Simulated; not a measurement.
C6H4Cl3F3Ti⁻, that is Ti(C5H4CF3)Cl3 with one electron more. The state is a doublet with charge -1. Geometry PBE-D4/def2-SVP, that of the neutral singlet; atoms count from 1.

```tsv
atom	x (Å)	y (Å)	z (Å)
Ti1	-0.055	-0.855	1.263
C2	0.138	0.715	-0.499
C3	0.631	2.117	-0.273
F4	1.725	2.135	0.521
F5	0.980	2.690	-1.451
F6	-0.319	2.890	0.291
C7	0.954	-0.403	-0.846
C8	0.096	-1.523	-1.008
C9	-1.250	-1.092	-0.787
C10	-1.227	0.292	-0.480
H11	2.047	-0.399	-0.919
H12	0.414	-2.553	-1.213
H13	-2.138	-1.734	-0.797
H14	-2.083	0.923	-0.215
Cl15	-0.938	0.641	2.624
Cl16	2.030	-1.073	1.957
Cl17	-1.006	-2.770	1.832
```

Single mean-field runs in def2-TZVP are fitted with def2-universal-jkfit.

**Question.** Estimate the Mulliken populations from the PBE0/def2-TZVP orbitals of the program.

**Answer.** 
```csv
atom,charge (e),spin (α − β),d electrons
Ti1,0.72,0.95,2.60
C2,-0.04,0.03,–
C3,0.43,0.00,–
F4,-0.16,0.00,–
F5,-0.18,0.00,–
F6,-0.17,0.00,–
C7,-0.21,-0.02,–
C8,-0.12,-0.01,–
C9,-0.15,-0.02,–
C10,-0.19,0.01,–
H11,0.13,0.00,–
H12,0.12,0.00,–
H13,0.12,0.00,–
H14,0.13,0.00,–
Cl15,-0.48,0.03,–
Cl16,-0.48,0.00,–
Cl17,-0.48,0.01,–
```
Mulliken values depend strongly on the basis.

**Question.** Where does the spin sit?

**Answer.** Summed by element: Ti 0.95, C 0.00, F 0.00, H 0.00, Cl 0.04, of 1 unpaired in all. Largest on single atoms: Ti1 0.95, C2 0.03, Cl15 0.03.

**Question.** And the Mayer bond orders between heavy atoms (over 0.3)?

**Answer.** Ti1–Cl15 0.93 (2.21 Å); Ti1–Cl16 0.93 (2.21 Å); Ti1–Cl17 0.94 (2.21 Å); C2–C3 1.04 (1.50 Å); C2–C7 1.25 (1.43 Å); C2–C10 1.20 (1.43 Å); C3–F4 1.16 (1.35 Å); C3–F5 1.14 (1.36 Å); C3–F6 1.15 (1.35 Å); C7–C8 1.35 (1.42 Å); C8–C9 1.28 (1.43 Å); C9–C10 1.37 (1.42 Å).
